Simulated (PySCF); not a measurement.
C₄H₇BO₂, SMILES C=C=COB(C)O.

The structure is a stationary point at B3LYP-D3(BJ)/def2-SVP. This is a generated structure with no PubChem entry under its InChIKey; it may be hypothetical. One conformer was computed; it need not be the lowest.

Vertical ionisation energy (IE) and electron affinity (EA) in eV. Rows of orbital energies are one-electron estimates. Where ΔSCF, EOM or ADC give a negative EA the extra electron is unbound and the value depends on the basis.

```json
[
 {"level": "−ε(HOMO), −ε(LUMO), ωB97X/def2-TZVP (PySCF)", "IE": "9.04", "EA": "-2.15"},
 {"level": "−ε(HOMO), −ε(LUMO), PBE/def2-TZVP (PySCF)", "IE": "5.57", "EA": "1.06"}
]
```
